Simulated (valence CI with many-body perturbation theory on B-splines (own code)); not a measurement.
# Sensitivity of CI+MBPT for Hs XLV

Calculated by valence CI with perturbative core correlation (CI+MBPT): four valence electrons over a frozen Dirac-Fock core [Kr] 4d10 4f14, radial functions for each j: 6 s, 6 p, 5 d, 3 f, 1 g, with the one-electron correlation potential Σ1, the two-electron term Σ2, the three-electron term Σ3, Breit, model QED; selected CI, second order for the rest, scaled by the run's own slope (own B-spline code, finite nucleus).

The last digits are not significant, and no measured levels were compared; by estimate large intervals hold to a few tenths of a per cent, small ones and those within an open d or f shell to about a per cent. The list stops below the first excitations out of the core. The start configuration was taken from a lighter ion of the sequence.

The reference run has the lowest level (5s^2 5p1/2^2) J=0 and an ionisation energy of 1965.64 eV. Its largest variational space holds 4936 state functions.

Levels are named by their leading jj configuration (3d3/2^4 stands for four electrons in 3d with j = 3/2), which in mixed levels can hold well under half, so a name can repeat and another be missing.

Changed runs:
A. factor on the speed of light 1 → 100; QED terms on → off
B. size limit of the variational space 10000 → 6000
C. QED terms on → off; shift of the energy in Σ1 (hartree) 0 → 12.8
D. start configuration 5s2 5p2 → 5s4 (bad on purpose)

Excitation energies of the reference run in cm⁻¹, and shifts in cm⁻¹:

```csv
Level,Reference,A,B,C
(5s^2 5p1/2 5p3/2) J=1,1667810,-1667773,0,+1566
(5s^2 5p1/2 5p3/2) J=2,1694760,,+0.1,+1570
(5s 5p1/2^2 5p3/2) J=2,2497280,,0,+15458
(5s 5p1/2^2 5p3/2) J=1,2587770,-1954452,0,+15234
Ionisation energy (eV),1965.64,-247.28,0,+0.52
```

A blank means that the level has no clear partner in that run.

Run D: It gave no result: a shell was given more electrons than it holds. The program said: "a valence shell holds more than 4l+2 electrons".

Cost: 4 of the runs behind this took 68 to 72 s of wall time each, on one thread of Arm Neoverse V2. The hosts were shared with other jobs.
